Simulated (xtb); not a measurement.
C$_{2}$H$_{4}$NO, charge -1, singlet, from a rough starting geometry (a state made from the parent by changing its charge); GFN2-xTB (xtb).

Here is a job for xtb.
```
$ xtb mol.xyz --gfn 2 --chrg -1 --opt vtight --json

# file mol.xyz
8

C     -0.95412547    -0.11668139     0.06791979
N      0.25794579    -0.47315674    -0.57152280
C      1.27040088     0.09463992    -0.19098816
O      1.49105515     0.96822404     0.71245768
H     -1.45333436     0.65731904    -0.42952051
H     -1.68069007    -1.01867238    -0.00047762
H     -0.87214092     0.15112095     1.16842546
H      2.22578392    -0.25096734    -0.71798473
```

What the program printed (banner, timings and long lists left out):

```
   ID    Z sym.   atoms
    1    6 C      1, 3
    2    7 N      2
    3    8 O      4
    4    1 H      5-8

           -------------------------------------------------
          |                Calculation Setup                |
           -------------------------------------------------

           -------------------------------------------------
          |                 G F N 2 - x T B                 |
           -------------------------------------------------

          ...................................................
          :                      SETUP                      :
          :.................................................:
          :  # basis functions                  20          :
          :  # atomic orbitals                  20          :
          :  # shells                           12          :
          :  # electrons                        24          :
          :  max. iterations                   250          :
          :  Hamiltonian                  GFN2-xTB          :
          :  restarted?                      false          :
          :  GBSA solvation                  false          :
          :  PC potential                    false          :
          :  electronic temp.          300.0000000     K    :
          :  accuracy                    1.0000000          :
          :  -> integral cutoff          0.2500000E+02      :
          :  -> integral neglect         0.1000000E-07      :
          :  -> SCF convergence          0.1000000E-05 Eh   :
          :  -> wf. convergence          0.1000000E-03 e    :
          :  Broyden damping             0.4000000          :
          :  net charge                         -1          :
          :  unpaired electrons                  0          :
          ...................................................

 iter      E             dE          RMSdq      gap      omega  full diag
   1    -13.5765440 -0.135765E+02  0.488E+00    6.07       0.0  T
   2    -13.6344008 -0.578568E-01  0.214E+00    5.36       1.0  T
   3    -13.6348969 -0.496120E-03  0.115E+00    5.51       1.0  T
   4    -13.6350305 -0.133568E-03  0.130E-01    5.41       1.0  T
   5    -13.6350789 -0.483965E-04  0.624E-02    5.45       1.0  T
   6    -13.6350788  0.657685E-07  0.229E-02    5.46       1.5  T
   7    -13.6350811 -0.226680E-05  0.693E-03    5.45       5.1  T
   8    -13.6350812 -0.949709E-07  0.340E-03    5.45      10.4  T
   9    -13.6350812 -0.315096E-07  0.554E-04    5.45      63.8  T
  10    -13.6350812 -0.219401E-09  0.234E-04    5.45     151.2  T

   *** convergence criteria satisfied after 10 iterations ***

         :::::::::::::::::::::::::::::::::::::::::::::::::::::
         ::                     SUMMARY                     ::
         :::::::::::::::::::::::::::::::::::::::::::::::::::::
         :: total energy             -13.483011133467 Eh    ::
         :: gradient norm              0.177670131981 Eh/a0 ::
         :: HOMO-LUMO gap              5.450067838808 eV    ::
         ::.................................................::
         :: SCC energy               -13.635080844360 Eh    ::
         :: -> isotropic ES            0.188565469651 Eh    ::
         :: -> anisotropic ES          0.003413123233 Eh    ::
         :: -> anisotropic XC          0.005793076480 Eh    ::
         :: -> dispersion             -0.004121189315 Eh    ::
         :: repulsion energy           0.152069710893 Eh    ::
         :: add. restraining           0.000000000000 Eh    ::
         :: total charge              -1.000000000000 e     ::
         :::::::::::::::::::::::::::::::::::::::::::::::::::::

      -----------------------------------------------------------
     |                   =====================                   |
     |                        A N C O P T                        |
     |                   =====================                   |
     |               Approximate Normal Coordinate               |
     |                Rational Function Optimizer                |
      -----------------------------------------------------------
      -----------------------------------------------------------
     |                   =====================                   |
     |                        A N C O P T                        |
     |                   =====================                   |
     |               Approximate Normal Coordinate               |
     |                Rational Function Optimizer                |
      -----------------------------------------------------------

          ...................................................
          :                      SETUP                      :
          :.................................................:
          :   optimization level         verytight          :
          :   max. optcycles                   200          :
          :   ANC micro-cycles                  20          :
          :   degrees of freedom                18          :
          :.................................................:
          :   RF solver                   davidson          :
          :   write xtbopt.log                true          :
          :   linear?                        false          :
          :   energy convergence         0.1000000E-06 Eh   :
          :   grad. convergence          0.2000000E-03 Eh/α :
          :   maxmium RF displ.          1.0000000          :
          :   Hlow (freq-cutoff)         0.1000000E-01      :
          :   Hmax (freq-cutoff)         5.0000000          :
          :   S6 in model hess.         20.0000000          :
          ...................................................

generating ANC from exact Hessian ...
Using Lindh-Hessian (1995)
 Shifting diagonal of input Hessian by    4.1905476364712327E-004
 Lowest  eigenvalues of input Hessian
    0.000000    0.000000    0.000000    0.000000    0.000000    0.000000
[...]
 * total energy  :   -13.4961597 Eh     change       -0.4443669E-04 Eh
 * total energy  :   -13.4961909 Eh     change       -0.3119663E-04 Eh
 * total energy  :   -13.4961716 Eh     change        0.1924941E-04 Eh
 * total energy  :   -13.4962512 Eh     change       -0.7958299E-04 Eh
 * total energy  :   -13.4962718 Eh     change       -0.2063085E-04 Eh
 * total energy  :   -13.4962771 Eh     change       -0.5294446E-05 Eh
 * total energy  :   -13.4962920 Eh     change       -0.1486017E-04 Eh
 * total energy  :   -13.4963006 Eh     change       -0.8660063E-05 Eh
 * total energy  :   -13.4963114 Eh     change       -0.1071269E-04 Eh
 * total energy  :   -13.4963161 Eh     change       -0.4742343E-05 Eh
 * total energy  :   -13.4963183 Eh     change       -0.2158068E-05 Eh
 * total energy  :   -13.4963191 Eh     change       -0.8454607E-06 Eh
 * total energy  :   -13.4963191 Eh     change       -0.1677644E-07 Eh
   *** GEOMETRY OPTIMIZATION CONVERGED AFTER 22 ITERATIONS ***
[...]
          :  net charge                         -1          :
          :  unpaired electrons                  0          :
          ...................................................

 iter      E             dE          RMSdq      gap      omega  full diag
   1    -13.6282451 -0.136282E+02  0.435E-05    5.15       0.0  T
   2    -13.6282451 -0.130740E-11  0.251E-05    5.15    1406.4  T
   3    -13.6282451 -0.959233E-13  0.136E-05    5.15    2602.5  T

   *** convergence criteria satisfied after 3 iterations ***

         :::::::::::::::::::::::::::::::::::::::::::::::::::::
         ::                     SUMMARY                     ::
         :::::::::::::::::::::::::::::::::::::::::::::::::::::
         :: total energy             -13.496319118772 Eh    ::
         :: gradient norm              0.000180454311 Eh/a0 ::
         :: HOMO-LUMO gap              5.152774932813 eV    ::
         ::.................................................::
         :: SCC energy               -13.628244662275 Eh    ::
         :: -> isotropic ES            0.184444533315 Eh    ::
         :: -> anisotropic ES          0.003864323311 Eh    ::
         :: -> anisotropic XC          0.006307586003 Eh    ::
         :: -> dispersion             -0.004083840505 Eh    ::
         :: repulsion energy           0.131925543503 Eh    ::
         :: add. restraining           0.000000000000 Eh    ::
         :: total charge              -1.000000000000 e     ::
         :::::::::::::::::::::::::::::::::::::::::::::::::::::

           -------------------------------------------------
          |                Property Printout                |
           -------------------------------------------------

    * Orbital Energies and Occupations

         #    Occupation            Energy/Eh            Energy/eV
      -------------------------------------------------------------
         1        2.0000           -0.4375482             -11.9063
         2        2.0000           -0.4159765             -11.3193
         3        2.0000           -0.3845883             -10.4652
         4        2.0000           -0.3373510              -9.1798
         5        2.0000           -0.3086225              -8.3980
         6        2.0000           -0.3067653              -8.3475
         7        2.0000           -0.2789762              -7.5913
         8        2.0000           -0.2599314              -7.0731
         9        2.0000           -0.2555428              -6.9537
        10        2.0000           -0.1540656              -4.1923
        11        2.0000           -0.1423260              -3.8729
        12        2.0000           -0.1391453              -3.7863 (HOMO)
        13                          0.0502157               1.3664 (LUMO)
        14                          0.2928434               7.9687
        15                          0.3361567               9.1473
        16                          0.3684812              10.0269
        17                          0.3735409              10.1646
        18                          0.4142142              11.2713
        19                          0.5784729              15.7410
        20                          0.8557605              23.2864
      -------------------------------------------------------------
                  HL-Gap            0.1893610 Eh            5.1528 eV
             Fermi-level           -0.0444648 Eh           -1.2099 eV

     #   Z          covCN         q      C6AA      α(0)
     1   6 C        3.719     0.039    20.035     6.394
     2   7 N        1.819    -0.466    33.316     8.552
     3   6 C        2.724     0.264    22.539     7.772
     4   8 O        0.856    -0.627    26.791     6.940
     5   1 H        0.923    -0.036     3.766     3.035
     6   1 H        0.923    -0.036     3.765     3.034
     7   1 H        0.923    -0.011     3.251     2.820
     8   1 H        0.917    -0.127     6.621     4.025

 Mol. C6AA /au·bohr⁶  :        803.880229
 Mol. C8AA /au·bohr⁸  :      16473.597786
 Mol. α(0) /au        :         42.571057

Wiberg/Mayer (AO) data.
largest (>0.10) Wiberg bond orders for each atom

 ---------------------------------------------------------------------------
     #   Z sym  total        # sym  WBO       # sym  WBO       # sym  WBO
 ---------------------------------------------------------------------------
     1   6 C    3.997 --     2 N    1.042     6 H    0.977     5 H    0.976
                             7 H    0.973
     2   7 N    2.865 --     3 C    1.541     1 C    1.042     4 O    0.249
     3   6 C    3.963 --     2 N    1.541     4 O    1.486     8 H    0.904
     4   8 O    1.807 --     3 C    1.486     2 N    0.249
     5   1 H    0.999 --     1 C    0.976
     6   1 H    0.999 --     1 C    0.977
     7   1 H    1.000 --     1 C    0.973
     8   1 H    0.984 --     3 C    0.904
 ---------------------------------------------------------------------------

Topologies differ in total number of bonds
Writing topology from bond orders to xtbtopo.mol

molecular dipole:
                 x           y           z       tot (Debye)
 q only:       -1.730      -0.394      -0.375
   full:       -1.774      -0.321      -0.225       4.619
molecular quadrupole (traceless):
                xx          xy          yy          xz          yz          zz
 q only:       -4.218      -2.976       3.436      -3.600      -2.731       0.781
  q+dip:       -2.907      -3.271       3.466      -4.316      -3.851      -0.559
   full:       -3.000      -3.413       3.744      -4.459      -4.214      -0.744

optimized geometry written to: xtbopt.xyz

           -------------------------------------------------
          | TOTAL ENERGY              -13.496319118772 Eh   |
          | GRADIENT NORM               0.000180454311 Eh/α |
          | HOMO-LUMO GAP               5.152774932813 eV   |
           -------------------------------------------------

normal termination of xtb
```
